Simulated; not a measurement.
Effect of the nuclear size on the berkelium ion Bk+, [Rn] 5f9 7s1. Calculated with a radial shooting solver on a logarithmic mesh with Libxc functionals: Dirac Kohn-Sham, LDA (Slater exchange, Perdew-Wang correlation), spin-unpolarised, spherical densities, finite nucleus; open shells are shared between the two j in proportion to 2j + 1; Fermi nuclear charge, rms radius 5.82 fm. The rms radius is varied about that value; shifts are against it.

rms radius (fm)  total energy shift (eV)  density at nucleus (e/bohr^3)  1s1/2 shift (meV)  2s1/2 shift (meV)  5p1/2 shift (meV)  6s1/2 shift (meV)  6p1/2 shift (meV)  7s1/2 shift (meV)  7p1/2 (empty) shift (meV)
5.0884                              -138                      1.025e+07             -52600              -9360              -12.2              -31.6             -0.975              -2.93                      0.460
5.4606                             -68.2                      9.799e+06             -26000              -4620              -6.01              -15.6             -0.483              -1.45                      0.227
5.8153                                 0                      9.411e+06              0.000              0.000              0.000              0.000              0.000              0.000                      0.000
6.327                                101                      8.914e+06              38500               6850               8.95               23.1              0.723               2.14                     -0.335
6.7109                               179                      8.582e+06              68100              12100               15.9               40.9               1.28               3.79                     -0.593

Slopes of the eigenvalues against <r^2> in GHz/fm^2, as finite differences over the two radii next to the reference (eigenvalue slopes, not the field-shift constants of lines): 1s1/2 1530000, 2s1/2 272000, 5p1/2 354, 6s1/2 917, 6p1/2 28.6, 7s1/2 84.9, 7p1/2 (empty) -13.3.

Timing: 5 timed runs behind this took 0.3 s of wall time each, on one thread (processor not recorded).
